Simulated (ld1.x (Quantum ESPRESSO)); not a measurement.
# Building the TM potential for Ge (PW91, scalar-relativistic).

ld1.x (Quantum ESPRESSO) 7.5 input, shortened:

```
&input
   title='Ge', zed=32., rel=1, dft='PW91', iswitch=3,
   config='[Ar] 3d10 4s2 4p2'
 /
 &inputp
   pseudotype=2, tm=.true., lloc=-1, rcloc=0.55,
   nlcc=.false.
 /
3
3S  1  0   2.00   0.00  0.65  0.65  0.0
3P  2  1   6.00   0.00  1.05  1.05  0.0
3D  3  2  10.00   0.00  0.60  0.60  0.0
 &test
   configts(1)='3s2 3p6 3d10 4s2 4p2'
 /
```

Occupied shells without a wave of their own: 4p, 4s. They enter only through the test configuration that unscreens the potential.

All-electron outer shells of the reference configuration (PW91, scalar-relativistic, ld1.x):

```tsv
shell	level (eV)	outermost node (bohr)	outermost maximum (bohr)
2s	-1372.08	0.06	0.18
2p	-1199.20	–	0.14
3s	-168.48	0.26	0.54
3p	-115.67	0.23	0.54
3d	-29.39	–	0.50
4s	-11.80	0.77	1.75
4p	-3.94	0.82	2.22
```

Question: Does the generator finish with these settings?

Answer: Yes, a potential is produced.

Question: Does the potential have ghost states?

Answer: No extra level below or beside the all-electron valence levels (s, p, d, f tested).

Question: Tests: 3s2 3p6 3d10 4s2 4p1; 3s2 3p6 3d10 4s2 4p0; 3s2 3p6 3d10 4s1 4p0; 3s1 3p6 3d10 4s2 4p2; 3s2 3p6 3d9 4s2 4p2; 3s2 3p6 3d10 4s2 4p1.5; 3s2 3p6 3d10 4s0 4p0. Which has the largest error in its energy relative to the reference configuration, and how large is it?

Answer: 3s2 3p6 3d10 4s0 4p0, with -2413 meV (all-electron minus pseudo) on +104.36 eV.

Cost: the run behind this took 9.4 s (wall time) on one thread (processor not recorded).
